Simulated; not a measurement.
Results of a calculation; reference values are marked as such.
All-electron atom: the cerium ion Ce50+ in 1s1 2s2 2p4 3s1 (not the ground configuration). Code: a radial shooting solver on a logarithmic mesh with Libxc functionals. Model: scalar-relativistic Kohn-Sham, BP86, spin-unpolarised, spherical densities, finite nucleus; Fermi nuclear charge, rms radius 4.8771 fm.

Normalised radial functions P(r) = r R(r), r in bohr:

r	1s	2p	3s
0.0009576	1.0649	0.0080	0.2004
0.001329	1.4031	0.0142	0.2635
0.001831	1.8214	0.0246	0.3410
0.002541	2.3527	0.0435	0.4383
0.0035	2.9740	0.0757	0.5498
0.004819	3.6814	0.1311	0.6719
0.00669	4.4459	0.2282	0.7927
0.009213	5.1330	0.3861	0.8774
0.01279	5.6167	0.6465	0.8800
0.01761	5.6779	1.0330	0.7334
0.02426	5.1687	1.5721	0.3721
0.03367	4.0409	2.2522	-0.2387
0.04637	2.5994	2.9057	-0.9455
0.06386	1.2725	3.2895	-1.4169
0.08864	0.4142	3.0994	-1.1416
0.1221	0.0820	2.2785	0.1002
0.1695	0.0074	1.1692	1.7273
0.2334	0.0003	0.3805	2.3710
0.3214	0.0000	0.0651	1.6168
0.4461	0.0000	0.0042	0.5240
0.6144	0.0000	0.0001	0.0716

1s: eigenvalue -45210 eV, 0 radial nodes, <r> = 0.0244 bohr, 90 % of the charge inside 0.0439 bohr. 2p: eigenvalue -9803.9 eV, 0 radial nodes, <r> = 0.0875 bohr, 90 % of the charge inside 0.141 bohr. 3s: eigenvalue -4332.0 eV, 2 radial nodes at r = 0.0300, 0.120 bohr, <r> = 0.238 bohr, 90 % of the charge inside 0.344 bohr.

Time and hardware: the run behind this took 0.05 s of wall time on one thread (processor not recorded).
